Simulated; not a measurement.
Reactions of `C[SiH2][AlH][SnH3]`.

Isolated molecules relaxed with PBE0-D4/def2-TZVP; ΔE leaves out vibrations. CCSD(T)/CBS adds triple-zeta CCSD(T) − MP2 to the extrapolated MP2 energy (def2 sets, frozen cores). This one scheme is used for every species. Functionals use def2-TZVPP. def2 core potentials past Kr. For Sn outer-core shells are correlated without core-valence functions, which leaves a few kJ/mol of doubt a bond. One conformer a species, not always the lowest. Close contacts that the SMILES don't draw, and that count in the energies: Cl···Al 2.46 Å in `C[SiH2][AlH][CH2]Cl`.

```json
{"reaction": "`C[SiH2][AlH][SnH3]` + `N[SiH](S)Cl` → `CN[SiH](S)Cl` + `[SiH3][AlH][SnH3]`", "CCSD(T)/CBS(def2) (eV)": "0.76"}
{"reaction": "`C[SiH2][AlH][SnH3]` + `[CH3][AlH][CH3]` → `[CH3][AlH][SnH3]` + `[CH3][AlH][SiH2]C`", "CCSD(T)/CBS(def2) (eV)": "?"}
{"reaction": "`C[SiH2][AlH][SnH3]` + `CC[SiH3]` → `CC[SiH2]C` + `[SiH3][AlH][SnH3]`", "CCSD(T)/CBS(def2) (eV)": "-0.06"}
{"reaction": "`C[SiH2][AlH][SnH3]` + `CC(=N)[SiH3]` → `CCC(=N)[SiH3]` + `[SiH3][AlH][SnH3]`", "CCSD(T)/CBS(def2) (eV)": "0.41"}
{"reaction": "`C[SiH2][AlH][SnH3]` + `CC(Cl)CCl` → `C[SiH2][AlH][CH2]Cl` + `C[CH](Cl)[SnH3]`", "CCSD(T)/CBS(def2) (eV)": "0.42"}
{"reaction": "`C[SiH2][AlH][SnH3]` + `CBN` → `C[BH][AlH][SiH2]C` + `[NH2][SnH3]`", "CCSD(T)/CBS(def2) (eV)": "2.43"}
{"reaction": "`C[SiH2][AlH][SnH3]` + `[AlH3]` → `C[SiH2][AlH][AlH2]` + `[SnH4]`", "CCSD(T)/CBS(def2) (eV)": "?"}
{"reaction": "`C[SiH2][AlH][SnH3]` + `OC[SiH2]CCl` → `C[SiH2][AlH][CH2]O` + `ClC[SiH2][SnH3]`", "CCSD(T)/CBS(def2) (eV)": "0.25"}
```

(1) Fill in the missing values. (Best estimate.)

Largest T1 diagnostic: 0.014, for `[SiH3][AlH][SnH3]`.

## Answers

(1) Computed: `C[SiH2][AlH][SnH3]` + `[CH3][AlH][CH3]` → `[CH3][AlH][SnH3]` + `[CH3][AlH][SiH2]C`: +0.05 eV; `C[SiH2][AlH][SnH3]` + `[AlH3]` → `C[SiH2][AlH][AlH2]` + `[SnH4]`: +0.48 eV.

Wall times of runs on species here (4 to 15 atoms): PBE0-D4/def2-TZVPP single point (23 runs), 0.35 to 5.5 s each; PBE0-D4/def2-TZVP relaxation (23 runs), 1.1 s to 2.4 min each; PBE0-D4/def2-TZVP vibrational analysis (18 runs), 6 s to 4.3 min each; CCSD(T)/def2-TZVPP single point (23 runs), 0.85 s to 22 min each. They ran on 2 to 4 threads of various AMD EPYC, Arm Neoverse and Intel Xeon processors (where recorded). Some hosts were shared, and the program was a development build.
